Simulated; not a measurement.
Reactions of H3OSb, SMILES `[OH][SbH2]`.

Program: an electronic-structure code. Geometries: PBE0-D4/def2-TZVP. ΔE: electronic, gas phase. CCSD(T)/CBS adds triple-zeta CCSD(T) − MP2 to the extrapolated MP2 energy (def2 sets, frozen cores). This one scheme is used for every species. Functionals use def2-TZVPP. def2 core potentials past Kr. For Sb outer-core shells are correlated without core-valence functions, which leaves a few kJ/mol of doubt a bond. Each species was taken in one conformer, which may not be the lowest.

```
                                            reaction  CCSD(T)/CBS(def2) (eV)
             `[OH][SbH2]` + H₂S → `[SH][SbH2]` + H₂O                   -0.56
        `[OH][SbH2]` + `C#CO` → `C#C[O][SbH2]` + H₂O                       ?
         `[OH][SbH2]` + `CCN` → `CC[NH][SbH2]` + H₂O                    0.05
`[OH][SbH2]` + `CC(=N)O` → `C/C(O)=[N]\[SbH2]` + H₂O                    0.09
```

**Question.** Fill in the missing values. (Best estimate.)

**Answer.** The calculation gave: `[OH][SbH2]` + `C#CO` → `C#C[O][SbH2]` + H₂O: -0.29 eV.

Largest T1 diagnostic: 0.015, for `C#C[O][SbH2]`.

Wall-clock times of runs on species here: PBE0-D4/def2-TZVP vibrational analysis (9 runs), 0.8 s to 7.9 min each. They ran on 2 to 4 threads of various AMD EPYC and Arm Neoverse processors (where recorded). Some shared hosts; development build.
